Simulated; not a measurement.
C2H8O2Si can be A, `CO[SiH](C)O`, or B, `OC(O)C[SiH3]`.

Calculated with an electronic-structure code (gas phase, PBE0-D4/def2-TZVP geometries, no zero-point term in ΔE). CCSD(T)/CBS adds triple-zeta CCSD(T) − MP2 to the extrapolated MP2 energy (def2 sets, frozen cores). DFT in def2-TZVPP. B3LYP here is the variant with VWN-RPA as its local correlation; programs differ in this. One conformer a species, not always the lowest.

Q: Which isomer does CCSD(T)/CBS put lower? Give the gap. (Estimate.)

A: Computed: A, by 279.0 kJ/mol.

Q: Give E(B) − E(A) in kJ/mol with PBE0-D4, B2PLYP, B3LYP, HF/def2-TZVPP, ωB97M-V, CCSD/def2-TZVPP, CCSD(T)/def2-TZVPP. (An estimate is asked.)

A: the program gave: PBE0-D4 263.3, B2PLYP 284.4, B3LYP 282.1, HF/def2-TZVPP 295.9, ωB97M-V 274.6, CCSD/def2-TZVPP 277.7, CCSD(T)/def2-TZVPP 273.4. None reverses the order clearly.

Largest T1 diagnostic: 0.011.

From PBE to PBE0 (25 % exact exchange), in def2-TZVPP and without D4, E(B) − E(A) moves by +7.5 kJ/mol. In def2-TZVPP, CCSD(T) changes the Hartree–Fock value by −22.5 kJ/mol (the triples alone add −4.4 kJ/mol) and MP2 changes it by −12.0 kJ/mol.

Wall-clock time of a run on species here: PBE0-D4/def2-TZVP vibrational analysis, 3.5 min. It ran on 4 threads (processor not recorded). Development build of the program.
